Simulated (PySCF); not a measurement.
**Radial density of No⁸³⁺ (nobelium, charge +83)**

r2SCANh, [Ar] 3d1, 2D determinant. Calculation: PySCF 2.14, in an uncontracted even-tempered set (18 s from 31 bohr⁻², ratio 2.2; 12 p from 40 bohr⁻², ratio 2.2; 8 d from 40 bohr⁻², ratio 2.2; 4 f from 140 bohr⁻², ratio 2.4; 3 g from 210 bohr⁻², ratio 2.4; 3 h from 310 bohr⁻², ratio 2.4); no relativity, point nucleus.

```tsv
r (bohr)	4πr²ρ (e/bohr)	4πr²(ρα − ρβ)
0.000283	0.7266	0.0000
0.000476	1.977	0.0000
0.000800	5.234	-0.0001
0.00135	13.25	-0.0001
0.00226	31.10	-0.0003
0.00381	64.31	-0.0007
0.00640	108.0	-0.0009
0.0108	132.4	0.0029
0.0181	122.5	0.0569
0.0305	150.1	0.5905
0.0513	153.4	3.5771
0.0862	75.43	9.2256
0.145	77.17	5.7976
0.244	7.304	0.3408
0.410	0.008491	0.0004
```

A non-relativistic calculation at this Z misses sizeable relativistic shifts. Spin-orbit coupling, absent here, splits the open shell strongly.

Cost: the PySCF run behind this took 11 s of wall time on 2 threads of Arm Neoverse N1. The host was shared, so the time is rough. Work shared with other runs, such as the integrals, isn't counted.
